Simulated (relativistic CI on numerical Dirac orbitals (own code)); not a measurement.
**Bh XCIX: computed level list**

Method of calculation: Dirac-Coulomb-Breit CI, separate exchange-only KLI orbitals for each configuration, a model potential for QED, unscaled Slater integrals (own radial code, finite nucleus).

Configurations in the expansion (outside the closed core 1s2): 2s2 2p5, 2s 2p6, 2s2 2p4 3s, 2s2 2p4 3p, 2s2 2p4 3d, 2p6 3s, 2p6 3p, 2s 2p5 3s, 2p6 3d, 2s 2p5 3p, 2s2 2p4 4s, 2s2 2p4 4p, 2s 2p5 3d, 2s2 2p4 4d, 2s2 2p3 3s2, 2s2 2p4 4f, 2s2 2p3 3s 3p, 2s2 2p4 5s, 2s2 2p3 3s 3d, 2s2 2p4 5p, 2s2 2p3 3p2, 2s2 2p4 5d, 2s2 2p4 5f, 2s2 2p4 5g, 2s2 2p3 3p 3d, 2s2 2p3 3d2, 2s 2p4 3s2, 2s 2p5 4s, 2s 2p5 4p, 2s 2p4 3s 3p, 2s 2p5 4d, 2s 2p5 4f, 2s 2p4 3s 3d, 2s 2p4 3p2, 2s 2p4 3p 3d, 2s 2p5 5s. Levels of other configurations are missing.

The lowest level is 2s2 2p5 2P°_3/2, with 100 % of that term; Hund's rules for 2s2 2p5 give 2P° with J = 3/2, in agreement.

| No. | Configuration | Term | J | E (eV) | % | Next component (%) | jj configuration (%) |
| --- | --- | --- | --- | --- | --- | --- | --- |
| 1 | 2s2 2p5 | 2P° | 3/2 | 0.0 | 100 |  | 2p3/2^3 (100) |
| 2 | 2s2 2p5 | 2P° | 1/2 | 8551.6 | 100 |  | 2p1/2 2p3/2^4 (100) |
| 3 | 2s 2p6 | 2S | 1/2 | 9420.9 | 100 |  | 2s (100) |
| 4 | 2s2 2p4 3s | 4P | 5/2 | 17140.9 | 67 | 33 2D | 2p3/2^2 3s (100) |
| 5 | 2s2 2p4 3s | 2P | 3/2 | 17160.7 | 56 | 33 2D | 2p3/2^2 3s (100) |
| 6 | 2s2 2p4 3s | 2S | 1/2 | 17258.7 | 66 | 23 4P | 2p3/2^2 3s (100) |
| 7 | 2s2 2p4 3p | 2D° | 5/2 | 17389.9 | 37 | 26 4D° | 2p3/2^2 3p1/2 (100) |
| 8 | 2s2 2p4 3p | 4P° | 3/2 | 17392.3 | 30 | 26 2P° | 2p3/2^2 3p1/2 (100) |
| 9 | 2s2 2p4 3p | 2P° | 1/2 | 17500.6 | 74 | 19 4D° | 2p3/2^2 3p1/2 (100) |
| 10 | 2s2 2p4 3p | 4D° | 7/2 | 19842.2 | 67 | 33 2F° | 2p3/2^2 3p3/2 (100) |
| 11 | 2s2 2p4 3p | 2D° | 5/2 | 19843.7 | 52 | 39 4P° | 2p3/2^2 3p3/2 (100) |
| 12 | 2s2 2p4 3p | 2P° | 1/2 | 19845.7 | 52 | 37 2S° | 2p3/2^2 3p3/2 (100) |
| 13 | 2s2 2p4 3p | 2P° | 3/2 | 19930.2 | 49 | 28 2D° | 2p3/2^2 3p3/2 (100) |
| 14 | 2s2 2p4 3p | 2P° | 3/2 | 19977.1 | 71 | 11 4D° | 2p3/2^2 3p3/2 (100) |
| 15 | 2s2 2p4 3d | 2F | 7/2 | 20072.1 | 39 | 30 2G | 2p3/2^2 3d3/2 (100) |
| 16 | 2s2 2p4 3d | 4D | 5/2 | 20077.0 | 30 | 30 2F | 2p3/2^2 3d3/2 (100) |
| 17 | 2s2 2p4 3d | 4D | 3/2 | 20078.5 | 31 | 31 2D | 2p3/2^2 3d3/2 (100) |
| 18 | 2s2 2p4 3d | 4P | 1/2 | 20085.0 | 54 | 24 2P | 2p3/2^2 3d3/2 (100) |
| 19 | 2s2 2p4 3d | 2D | 3/2 | 20188.4 | 70 | 17 4F | 2p3/2^2 3d3/2 (100) |
| 20 | 2s2 2p4 3d | 4F | 9/2 | 20552.7 | 67 | 33 2G | 2p3/2^2 3d5/2 (100) |
| 21 | 2s2 2p4 3d | 2F | 7/2 | 20554.0 | 50 | 40 4D | 2p3/2^2 3d5/2 (100) |
| 22 | 2s2 2p4 3d | 2P | 1/2 | 20578.0 | 65 | 21 2S | 2p3/2^2 3d5/2 (100) |
| 23 | 2s2 2p4 3d | 2D | 5/2 | 20613.8 | 53 | 20 4P | 2p3/2^2 3d5/2 (100) |
| 24 | 2s2 2p4 3d | 2P | 3/2 | 20615.0 | 47 | 32 2D | 2p3/2^2 3d5/2 (100) |
| 25 | 2s2 2p4 3d | 2D | 5/2 | 20685.3 | 70 | 10 4D | 2p3/2^2 3d5/2 (100) |
| 26 | 2s2 2p4 3s | 4P | 3/2 | 25738.8 | 86 | 10 2P | 2p1/2 2p3/2^3 3s (97) |
| 27 | 2s2 2p4 3s | 2D | 5/2 | 25751.1 | 61 | 30 4P | 2p1/2 2p3/2^3 3s (91) |
| 28 | 2s2 2p4 3s | 2P | 1/2 | 25755.6 | 66 | 33 4P | 2p1/2 2p3/2^3 3s (100) |
| 29 | 2s2 2p4 4s | 4P | 5/2 | 25760.5 | 61 | 30 2D | 2p3/2^2 4s (91) |
| 30 | 2s2 2p4 3s | 2D | 3/2 | 25762.0 | 36 | 26 2s2 2p4 4s 2P | 2p1/2 2p3/2^3 3s (53) |

Energies count from the lowest computed level; ° marks odd parity. Filled j subshells are mostly left out of the jj labels.

The mean weight of the leading LS term, summed over parents, in these 30 levels is 60 %, and that of the leading jj configuration (from the same eigenvectors) 98 %, so jj coupling describes them better and the LS labels are nominal.

At this charge energies of transitions that change n are usually good to better than 1 %, and those within a shell (Δn = 0) to a few per cent.

LS names give the leading component of a level, which can be under half, so a name can repeat, a term be missing and a line seem to break the LS rules.

The calculation behind this took 4.1 s of wall time on one thread (processor not recorded).
